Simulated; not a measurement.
The structure below was handed to an optimiser as a first guess. [BO(CH3)2]−, start shape: T-shaped, trans C/O.

```xyz
10

B     -0.7747     0.0000     0.6343
O     -0.7747     0.0000     2.0382
C     -0.7747     0.0000    -1.0295
H      0.2528     0.0000    -1.3934
H     -1.2884    -0.8898    -1.3934
H     -1.2884     0.8898    -1.3934
C      0.8892     0.0000     0.6343
H      1.2530     0.0000     1.6618
H      1.2530    -0.8898     0.1206
H      1.2530     0.8898     0.1206
```
Charge -1, spin multiplicity 1.

Does this structure survive relaxation with PBE0-D3(BJ)/def2-TZVPD, restricted as run, and what comes out?

After 10 energy evaluations the energy has fallen by 77.5 kcal/mol and the intended bonds are there, in a shape that is trigonal planar. The end point (Cs): first-order saddle, 95i cm⁻¹. The lowest imaginary mode moves mainly H6, H5, H4. The symmetry of the start probably held the run here.
Displaced along the imaginary mode, the structure relaxes by a further 0.42 kcal/mol and now the bonds are those of the previous point, in a shape that is trigonal planar (now against before: another conformation, C–B–C–H torsions 59/60/179/180° against 0/59/122/180°). The end point (C2v): minimum.

Final distances B1–O2 1.290 Å, B1–C3 1.640 Å, B1–C7 1.640 Å; angles at B1 113, 124, 124°.

Bonds are judged by distance (1.2 times the sum of covalent radii, 1.32 for bridging hydrogen, 1.5 where pieces are held stiffly; atoms across a flat four-ring of two O, N, S or halogen bridges, and doubly bridged s-block atoms, are not joined).
